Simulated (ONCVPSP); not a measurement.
# Pseudopotential generation for Th: ONCV, LDA (Perdew-Zunger), scalar-relativistic.

Input for ONCVPSP 4.0.1:

```
# ATOM AND REFERENCE CONFIGURATION
# atsym  z   nc   nv     iexc    psfile
  Th 90.00   12    5        3      upf
#
#   n    l    f
    1    0    2.00
    2    0    2.00
    2    1    6.00
    3    0    2.00
    3    1    6.00
    3    2   10.00
    4    0    2.00
    4    1    6.00
    4    2   10.00
    4    3   14.00
    5    0    2.00
    5    1    6.00
    5    2   10.00
    6    0    2.00
    6    1    6.00
    6    2    2.00
    7    0    1.00
#
# PSEUDOPOTENTIAL AND OPTIMIZATION
# lmax
    3
#
#   l,   rc,      ep,       ncon, nbas, qcut
    0    2.70    0.00    3    6    5.00
    1    2.45    0.00    4    7    4.90
    2    1.60    0.00    4    8    8.80
    3    2.85    0.33    3    7    3.50
#
# LOCAL POTENTIAL
# lloc, lpopt,  rc(5),   dvloc0
    4    5    1.10    3.00
#
# VANDERBILT-KLEINMAN-BYLANDER PROJECTORs
# l, nproj, debl
    0    3    2.70
    1    2    2.40
    2    3    1.50
    3    2    3.20
#
# MODEL CORE CHARGE
# icmod, fcfact, rcfact
    3    3.25    1.10
#
# LOG DERIVATIVE ANALYSIS
# epsh1, epsh2, depsh
   -5.00    5.00    0.04
#
# OUTPUT GRID
# rlmax, drl
    6.00    0.01
#
# TEST CONFIGURATIONS
# ncnf
    4
# nvcnf
#   n    l    f
    5
    5    2   10.00
    6    0    2.00
    6    1    6.00
    6    2    2.00
    7    0    2.00
#
    5
    5    2   10.00
    6    0    2.00
    6    1    6.00
    6    2    2.00
    7    0    0.00
#
    5
    5    2   10.00
    6    0    2.00
    6    1    6.00
    6    2    1.00
    7    0    0.00
#
    6
    5    2   10.00
    6    0    2.00
    6    1    6.00
    6    2    1.00
    7    0    2.00
    5    3    1.00
#
```

Command:

```bash
oncvpsp.x < Th.dat > Th.out
```

Resulting log (shortened: citation, most of the input echo, consistency checks and plot data are left out):

```
ONCVPSP  (Optimized Norm-Conservinng Vanderbilt PSeudopotential)
scalar-relativistic version 4.0.1

#   n    l    f        energy (Ha)
    1    0    2.00    -4.0419688E+03
    2    0    2.00    -7.4974523E+02
    2    1    6.00    -6.2739344E+02
    3    0    2.00    -1.8806665E+02
    3    1    6.00    -1.5392770E+02
    3    2   10.00    -1.2334389E+02
    4    0    2.00    -4.7421653E+01
    4    1    6.00    -3.6263291E+01
    4    2   10.00    -2.4715000E+01
    4    3   14.00    -1.2341982E+01
    5    0    2.00    -1.0637710E+01
    5    1    6.00    -7.2267207E+00
    5    2   10.00    -3.5670616E+00
    6    0    2.00    -1.9196366E+00
    6    1    6.00    -1.0847946E+00
    6    2    2.00    -3.2466498E-01
    7    0    1.00    -3.5709395E-01

Reference configufation results
  iterations    25
  all-electron total energy (Ha)   -2.64340079D+04

Begin loop to  construct optimized pseudo wave functions
and semi-local pseudopoentials for all angular momenta

   Wellstate for l =  0  n =  9
     eigenvalue =   2.3429
     asymptotic potential =   2.8429
     half-point radius =  4.2510

Calculating optimized projector #   1

 for l=   0

    Fraction of norm inside rc  0.979892
    Optimizing pswf for qcut=   5.01 a_B^-1,  ecut=  12.54 Ha
    Residual kinetic energy error=  7.43D-07 Ha

    Energy error per electron        Cutoff
         Ha          eV             Ha
         0.01000     0.27211        5.59
         0.00100     0.02721        8.01
         0.00010     0.00272        9.67
         0.00001     0.00027       11.08

Calculating optimized projector #   2

 for l=   0

    Fraction of norm inside rc  0.162316
    Optimizing pswf for qcut=   5.01 a_B^-1,  ecut=  12.54 Ha
    Residual kinetic energy error=  6.32D-07 Ha

    Energy error per electron        Cutoff
         Ha          eV             Ha
         0.01000     0.27211        4.79
         0.00100     0.02721        7.74
         0.00010     0.00272        9.59
         0.00001     0.00027       11.02

Calculating optimized projector #   3

 for l=   0

    Fraction of norm inside rc  0.141265
    Optimizing pswf for qcut=   5.01 a_B^-1,  ecut=  12.54 Ha
    Residual kinetic energy error=  9.42D-05 Ha

    Energy error per electron        Cutoff
         Ha          eV             Ha
         0.01000     0.27211        7.89
         0.00100     0.02721        9.88
         0.00010     0.00272       12.46
         0.00001     0.00027       24.72

   Wellstate for l =  1  n =  8
     eigenvalue =   1.3152
     asymptotic potential =   1.8152
     half-point radius =  4.1170

Calculating optimized projector #   1

 for l=   1

    Fraction of norm inside rc  0.836841
    Optimizing pswf for qcut=   4.90 a_B^-1,  ecut=  11.98 Ha
    Residual kinetic energy error=  2.73D-05 Ha

    Energy error per electron        Cutoff
         Ha          eV             Ha
         0.01000     0.27211        4.74
         0.00100     0.02721        8.83
         0.00010     0.00272       10.99
         0.00001     0.00027       19.10

Calculating optimized projector #   2

 for l=   1

    Fraction of norm inside rc  0.148519
    Optimizing pswf for qcut=   4.90 a_B^-1,  ecut=  11.98 Ha
    Residual kinetic energy error=  3.34D-04 Ha

    Energy error per electron        Cutoff
         Ha          eV             Ha
         0.01000     0.27211        7.02
         0.00100     0.02721       10.54
         0.00010     0.00272       18.82
         0.00001     0.00027       32.06

   Wellstate for l =  2  n =  7
     eigenvalue =   1.1753
     asymptotic potential =   1.6753
     half-point radius =  3.2913

Calculating optimized projector #   1

 for l=   2

    Fraction of norm inside rc  0.966500
    Optimizing pswf for qcut=   8.79 a_B^-1,  ecut=  38.64 Ha
    Residual kinetic energy error=  4.10D-05 Ha

    Energy error per electron        Cutoff
         Ha          eV             Ha
         0.01000     0.27211       28.17
         0.00100     0.02721       32.90
         0.00010     0.00272       37.27
         0.00001     0.00027       76.81

Calculating optimized projector #   2

 for l=   2

    Fraction of norm inside rc  0.073464
    Optimizing pswf for qcut=   8.79 a_B^-1,  ecut=  38.64 Ha
    Residual kinetic energy error=  2.45D-05 Ha

    Energy error per electron        Cutoff
         Ha          eV             Ha
         0.01000     0.27211       24.65
         0.00100     0.02721       30.88
         0.00010     0.00272       35.89
         0.00001     0.00027       46.09

Calculating optimized projector #   3

 for l=   2

    Fraction of norm inside rc  0.098180
    Optimizing pswf for qcut=   8.79 a_B^-1,  ecut=  38.64 Ha
    Residual kinetic energy error=  5.83D-05 Ha

    Energy error per electron        Cutoff
         Ha          eV             Ha
         0.01000     0.27211       26.38
         0.00100     0.02721       32.65
         0.00010     0.00272       37.63
         0.00001     0.00027       51.08

WARNING wellstate: localized bound state found for n= 5 l= 3
WARNING this state with energy -0.36845352
WARNING will be used for the first projector

   Wellstate for l =  3  n =  9
     eigenvalue =   2.8315
     asymptotic potential =   3.3315
     half-point radius =  5.4450

Calculating optimized projector #   1

 for l=   3

    Fraction of norm inside rc  0.935324
    Optimizing pswf for qcut=   3.50 a_B^-1,  ecut=   6.11 Ha
    Residual kinetic energy error=  1.04D-01 Ha

    Energy error per electron        Cutoff
         Ha          eV             Ha
         0.01000     0.27211       24.93
         0.00100     0.02721       42.86
         0.00010     0.00272       89.59

Calculating optimized projector #   2

 for l=   3

    Fraction of norm inside rc  0.138863
    Optimizing pswf for qcut=   3.50 a_B^-1,  ecut=   6.11 Ha
    Residual kinetic energy error=  6.12D-01 Ha

    Energy error per electron        Cutoff
         Ha          eV             Ha
         0.01000     0.27211       43.96
         0.00100     0.02721       86.14

Construct Vanderbilt / Kleinmman-Bylander projectors

B matrix Hermiticity error, ll=   0
   1   2    1.6362E-04
   1   3    4.7774E-04
   2   3   -1.4974E-04

  Orthonormal projector coefficients  1.5487E+01  2.5157E+00  3.1394E-01

B matrix Hermiticity error, ll=   1
   1   2   -2.4935E-04

  Orthonormal projector coefficients  9.9774E+00  1.0420E+00

B matrix Hermiticity error, ll=   2
   1   2    5.9568E-04
   1   3   -9.0709E-04
   2   3    1.0321E-04

  Orthonormal projector coefficients  4.8573E+00 -1.7465E+00 -5.1173E-01

B matrix Hermiticity error, ll=   3
   1   2   -2.6196E-04

  Orthonormal projector coefficients  5.3769E+01 -3.8227E+00

Model core correction analysis
  based on d2Exc/dn_idn_j

d2excae - all-electron derivatives

   -2.363112D-02   -9.778400D-03   -5.440884D-03   -1.561642D-03
   -1.114942D-03
   -9.778577D-03   -2.131109D-02   -1.767678D-02   -6.762565D-03
   -2.397711D-03
   -5.441126D-03   -1.767691D-02   -1.880401D-02   -1.129179D-02
   -4.642698D-03
   -1.561644D-03   -6.762052D-03   -1.129108D-02   -1.701805D-02
   -1.626525D-02
   -1.114953D-03   -2.397603D-03   -4.641988D-03   -1.625910D-02
   -2.423657D-02

d2excps - pseudofunction derivatives with no core correction

   -3.832623D-02   -1.786812D-02   -8.401093D-03   -2.582003D-03
   -2.108577D-03
   -1.786770D-02   -2.011769D-02   -1.715793D-02   -6.823844D-03
   -2.409461D-03
   -8.400541D-03   -1.715784D-02   -1.915693D-02   -1.133262D-02
   -4.630754D-03
   -2.582041D-03   -6.824378D-03   -1.133296D-02   -1.717201D-02
   -1.631091D-02
   -2.108807D-03   -2.410194D-03   -4.630862D-03   -1.630495D-02
   -2.424553D-02

rms 2nd derivative error    3.849826E-03

rmatch, rhocmatch    0.8071   24.6749

Teter function model core charge with specified parameters

d2excps - pseudofunction derivatives with core correction

   -3.323188D-02   -1.620642D-02   -8.075829D-03   -2.170105D-03
   -1.856593D-03
   -1.620589D-02   -1.934011D-02   -1.704497D-02   -6.684288D-03
   -2.292736D-03
   -8.075251D-03   -1.704488D-02   -1.912677D-02   -1.131037D-02
   -4.615208D-03
   -2.170109D-03   -6.684815D-03   -1.131071D-02   -1.713533D-02
   -1.628964D-02
   -1.856610D-03   -2.292625D-03   -4.614508D-03   -1.628347D-02
   -2.422770D-02

rms 2nd derivative error    2.795465E-03

Pseudoatom total energy -176.759702

Diagnostic tests using Vanderbilt-Kleinman-Bylander pseudopotentials
  1 or more projectors used as specified by nproj input data

   l    rcore       rmatch      e in        delta e   norm test  slope test

   0   2.7021365   2.7841793  -1.9196366   0.0000000   1.0001370   1.0001266
   0   2.7021365   2.7841793  -0.3570939   0.0000035   1.0000354   0.9999994
   0   2.7021365   2.7841793   2.3429061   0.0000087   1.0002665   1.0002665

   1   2.4554981   2.5300523  -1.0847946   0.0000010   1.0002232   1.0002319
   1   2.4554981   2.5300523   1.3152054   0.0000295   1.0001694   1.0001694

   2   1.6057686   1.6545232  -3.5670616  -0.0000152   1.0003190   1.0003229
   2   1.6057686   1.6545232  -0.3246650   0.0000179   1.0000850   1.0000802
   2   1.6057686   1.6545232   1.1753350   0.0000508   1.0003683   1.0003683

   3   2.8516034   2.9381842  -0.3684535  -0.0003905   0.9988799   0.9981776
   3   2.8516034   2.9381842   2.8315465  -0.0041123   1.0004044   1.0004044

 Testing for bound ghosts
   n   l    E NL Schr. Eq   E Basis Diag.   E Cutoff

       0                       -5.162993     26.24  WARNING - GHOST(-)
   1   0       -1.919637       -1.919608     26.24
   2   0       -0.357090       -0.354137     26.24

       1                       -1.398978     37.06  WARNING - GHOST(-)
   2   1       -1.084794       -1.084785     37.06

   3   2       -3.567077       -3.567076    173.05
   4   2       -0.324647       -0.273348    173.05

   4   3       -0.368844       -0.366702     36.57

 Testing for highly-localized positive-energy ghosts
       l    <radius>/rc     E Basis Diag.   E Cutoff

       3        0.594443       19.379780     36.57  WARNING - GHOST(+)

       3        0.901289       62.258873     36.57  WARNING - GHOST(+)

Test configuration 0

   n   l     f        eae           eps        diff
   1   0  2.0000-4041.96882956
   2   0  2.0000 -749.74523183
   2   1  6.0000 -627.39343526
   3   0  2.0000 -188.06665430
   3   1  6.0000 -153.92769957
   3   2 10.0000 -123.34388647
   4   0  2.0000  -47.42165256
   4   1  6.0000  -36.26329098
   4   2 10.0000  -24.71499954
   4   3 14.0000  -12.34198236
   5   0  2.0000  -10.63771004
   5   1  6.0000   -7.22672069
   5   2 10.0000   -3.56706163   -3.56707682   -1.52D-05
   6   0  2.0000   -1.91963661   -1.91963661    0.00D+00
   6   1  6.0000   -1.08479465   -1.08479369    9.55D-07
   6   2  2.0000   -0.32466498   -0.32464713    1.79D-05
   7   0  1.0000   -0.35709395   -0.35709043    3.52D-06

    Total energies and differences
      AE_ref= -2.64340079D+04  AE_tst= -2.64340079D+04  dif=  0.00D+00
      PS_ref= -1.76759702D+02  PS_tst= -1.76759702D+02  dif=  2.84D-14
      PSP excitation error= -2.84D-14

Test configuration 1

   n   l     f        eae           eps        diff
   1   0  2.0000-4041.74326541
   2   0  2.0000 -749.52045909
   2   1  6.0000 -627.16866139
   3   0  2.0000 -187.84180133
   3   1  6.0000 -153.70284732
   3   2 10.0000 -123.11909122
   4   0  2.0000  -47.19678589
   4   1  6.0000  -36.03843624
   4   2 10.0000  -24.49016895
   4   3 14.0000  -12.11714959
   5   0  2.0000  -10.41314121
   5   1  6.0000   -7.00226181
   5   2 10.0000   -3.34286315   -3.34153225    1.33D-03
   6   0  2.0000   -1.69645960   -1.69589847    5.61D-04
   6   1  6.0000   -0.86272312   -0.86272237    7.46D-07
   6   2  2.0000   -0.11801677   -0.11802146   -4.69D-06
   7   0  2.0000   -0.16806063   -0.16802860    3.20D-05

    Total energies and differences
      AE_ref= -2.64340079D+04  AE_tst= -2.64342687D+04  dif= -2.61D-01
      PS_ref= -1.76759702D+02  PS_tst= -1.77020479D+02  dif= -2.61D-01
      PSP excitation error=  6.17D-05

Test configuration 2

   n   l     f        eae           eps        diff
   1   0  2.0000-4042.22837874
   2   0  2.0000 -750.00374065
   2   1  6.0000 -627.65194088
   3   0  2.0000 -188.32518829
   3   1  6.0000 -154.18622889
   3   2 10.0000 -123.60235583
   4   0  2.0000  -47.68010040
   4   1  6.0000  -36.52170716
   4   2 10.0000  -24.97337468
   4   3 14.0000  -12.60035511
   5   0  2.0000  -10.89546724
   5   1  6.0000   -7.48423651
   5   2 10.0000   -3.82406166   -3.82613109   -2.07D-03
   6   0  2.0000   -2.17420509   -2.17514104   -9.36D-04
   6   1  6.0000   -1.33657069   -1.33661048   -3.98D-05
   6   2  2.0000   -0.55523651   -0.55525135   -1.48D-05

    Total energies and differences
      AE_ref= -2.64340079D+04  AE_tst= -2.64335493D+04  dif=  4.59D-01
      PS_ref= -1.76759702D+02  PS_tst= -1.76300877D+02  dif=  4.59D-01
      PSP excitation error= -1.76D-04

Test configuration 3

   n   l     f        eae           eps        diff
   1   0  2.0000-4042.58484435
   2   0  2.0000 -750.36188450
   2   1  6.0000 -628.01002975
   3   0  2.0000 -188.68246671
   3   1  6.0000 -154.54347301
   3   2 10.0000 -123.95985608
   4   0  2.0000  -48.03641101
   4   1  6.0000  -36.87789565
   4   2 10.0000  -25.32952770
   4   3 14.0000  -12.95645538
   5   0  2.0000  -11.24962170
   5   1  6.0000   -7.83770112
   5   2 10.0000   -4.17637279   -4.17831310   -1.94D-03
   6   0  2.0000   -2.51817132   -2.51940861   -1.24D-03
   6   1  6.0000   -1.66969303   -1.66949368    1.99D-04
   6   2  1.0000   -0.84814103   -0.84818404   -4.30D-05

    Total energies and differences
      AE_ref= -2.64340079D+04  AE_tst= -2.64328500D+04  dif=  1.16D+00
      PS_ref= -1.76759702D+02  PS_tst= -1.75601489D+02  dif=  1.16D+00
      PSP excitation error= -2.69D-04

Test configuration 4

   n   l     f        eae           eps        diff
   1   0  2.0000-4041.59902903
   2   0  2.0000 -749.36799381
   2   1  6.0000 -627.01695919
   3   0  2.0000 -187.67744228
   3   1  6.0000 -153.53855130
   3   2 10.0000 -122.95558893
   4   0  2.0000  -47.03448290
   4   1  6.0000  -35.87656225
   4   2 10.0000  -24.32838492
   4   3 14.0000  -11.95412725
   5   0  2.0000  -10.25393862
   5   1  6.0000   -6.84648115
   5   2 10.0000   -3.19612863   -3.26956225   -7.34D-02
   6   0  2.0000   -1.60071055   -1.62794121   -2.72D-02
   6   1  6.0000   -0.79169543   -0.80442031   -1.27D-02
   6   2  1.0000   -0.09178195   -0.09124556    5.36D-04
   7   0  2.0000   -0.15561373   -0.15459419    1.02D-03
   5   3  1.0000   -0.05180964   -0.09251326   -4.07D-02

    Total energies and differences
      AE_ref= -2.64340079D+04  AE_tst= -2.64342632D+04  dif= -2.55D-01
      PS_ref= -1.76759702D+02  PS_tst= -1.77036136D+02  dif= -2.76D-01
      PSP excitation error=  2.11D-02
```

Note: ghosts flagged at negative energy: s at -140.5 eV, p at -38.1 eV; GHOST(+) flagged for f at 527.4 eV. A true bound ghost makes a file unfit for plane-wave use.

The run took about 8.3 s on one core of a shared server CPU.
